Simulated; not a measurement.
Values are calculated unless marked as measured or tabulated.
The rubidium ion Rb4+, configuration [Ar] 3d10 4s2 4p3 (the NIST ground configuration). Code: a radial shooting solver on a logarithmic mesh with Libxc functionals. Model: scalar-relativistic Kohn-Sham, PBE, spin-unpolarised, spherical densities, finite nucleus; Fermi nuclear charge, rms radius 4.2036 fm.

X-ray form factor f0, the Fourier transform of the density (f0(0) = 33):

| sin(theta)/lambda (1/angstrom) | f0 (electrons) |
|---|---|
| 0.05 | 32.672 |
| 0.1 | 31.741 |
| 0.15 | 30.353 |
| 0.2 | 28.693 |
| 0.25 | 26.935 |
| 0.3 | 25.210 |
| 0.4 | 22.094 |
| 0.5 | 19.455 |
| 0.6 | 17.151 |
| 0.8 | 13.230 |
| 1 | 10.259 |
| 1.25 | 7.887 |
| 1.5 | 6.567 |
| 2 | 5.188 |

Timing: the run behind this took 0.08 s on one thread (processor not recorded).
